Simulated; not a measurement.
Consider the ligand exchange at the Sc–N bond: `[CH3][Sc]([NH2])[F]` + CH₃OH → `C[O][Sc]([CH3])[F]` + NH₃.

Calculated with an electronic-structure code (gas phase, PBE0-D4/def2-TZVP geometries, no zero-point term in ΔE). CCSD(T)/CBS is the MP2 limit (def2-TZVPP, def2-QZVPP) plus CCSD(T) − MP2 in def2-TZVPP, frozen cores. This one scheme is used for every species. Functionals use def2-TZVPP. B3LYP here is the variant with VWN-RPA as its local correlation; programs differ in this. For Sc outer-core shells are correlated without core-valence functions, which leaves a few kJ/mol of doubt a bond. Scalar relativity is left out up to krypton. Each species was taken in one conformer, which may not be the lowest.

Q: Is it downhill or uphill in electronic energy at CCSD(T)/CBS, and by how much? (Best estimate.)

A: the program gave: Downhill: ΔE = -82.2 kJ/mol.

Q: What do these levels give: LDA (SPW92), PBE-D4, revPBE-D4, BLYP-D4, B3LYP-D4, r2SCANh-D4, r2SCANh, CAM-B3LYP, LC-ωPBE, RPA@PBE/def2-TZVPP, MP2/def2-SVP, SCS-MP2/def2-QZVPP? (Estimate.)

A: The calculation gave: LDA (SPW92) -79.8, PBE-D4 -77.2, revPBE-D4 -75.7, BLYP-D4 -80.4, B3LYP-D4 -80.6, r2SCANh-D4 -79.6, r2SCANh -79.3, CAM-B3LYP -81.9, LC-ωPBE -80.7, RPA@PBE/def2-TZVPP -78.2, MP2/def2-SVP -103.0, SCS-MP2/def2-QZVPP -83.3 kJ/mol.

Largest T1 diagnostic among the species: 0.015.

At CCSD(T), def2-SVP lies −18.9 kJ/mol from the extrapolated value and def2-TZVPP +0.6 kJ/mol. Leaving LDA and LC-ωPBE aside and taking each functional with its dispersion term where it has one, the values, not all of them listed here, spread over 7.0 kJ/mol, from B2PLYP to revPBE-D4. LDA lies −3.2 kJ/mol from PBE without D4.

Wall-clock times of runs on species here (4 to 11 atoms): revPBE-D4/def2-TZVPP single point (4 runs), 0.56 to 2.7 s each on 2 to 4 threads; LC-wPBE/def2-TZVPP single point (3 runs), 0.75 to 3.6 s each on 2 to 4 threads; PBE0-D4/def2-TZVP relaxation (4 runs), 2.4 s to 1.8 min each on 2 to 4 threads; CCSD(T)/def2-QZVPP single point (2 runs), 10 to 87 s each on 2 threads. They ran on various AMD EPYC, Arm Neoverse and Intel Xeon processors (where recorded). Some hosts were shared, and the program was a development build.
